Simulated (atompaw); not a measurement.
**Building the PAW (atompaw) potential for Fr (Z = 87) (PBEsol, scalar-relativistic).**

francium (Fr), PAW, made with atompaw 4.2.0.5 (PBEsol, scalar-relativistic). Core [Rn], reference 6d0 7s0.5 7p0.5. Waves: 7s (bound): rc 3.00 bohr; 7s channel at 0.3 Ry: rc 3.00 bohr; 7p (bound): rc 3.00 bohr; 7p channel at 1.15 Ry: rc 3.00 bohr; 6d (bound, empty): rc 3.00 bohr; 6d channel at 4.4 Ry: rc 3.00 bohr. Local part: bessel scheme, radius 2.70 bohr. Core correction: smooth core density matched at 2.25 bohr. Augmentation charge: sinc compensation charge, radius 2.45 bohr; PAW radius 3.00 bohr; waves and projectors: custom rrkj gramschmidtortho.

All-electron outer shells of the reference configuration (PBEsol, scalar-relativistic, ld1.x):

```tsv
shell	level (eV)	outermost node (bohr)	outermost maximum (bohr)
6s	-29.32	0.88	1.58
6p	-13.00	1.01	1.93
7s	-2.56	2.11	4.47
7p	-0.97	2.79	7.18
6d	-0.63	1.28	3.94
```

(1) Estimate the cutoffs (Ry, on a coarse ladder) from which the occupation-weighted sum of valence levels, in a spherical-Bessel basis at the reference potential, stays within 10 and 1 mRy of its value at 400 Ry.

(2) What does a ghost test show?

(3) Is the overlap operator S = 1 + Σ q|β⟩⟨β| positive definite (Bessel basis up to 400 Ry)?

(4) Which valence shell sets the plane-wave cutoff?

Answers

(1) 8 Ry and 10 Ry.

(2) Ghost states, extra bound levels that the all-electron valence spectrum of the same l lacks: s at -28.5 eV, p at -13.1 eV. A true bound ghost makes a file unfit for plane-wave use.

(3) Yes: its lowest eigenvalue is 0.08 (s channel).

(4) 7s: its level needs 10 Ry to come within 1 mRy, against 8 Ry for 7p.

Timing: the atompaw run behind this needed 10 s of wall time on one thread (processor not recorded).
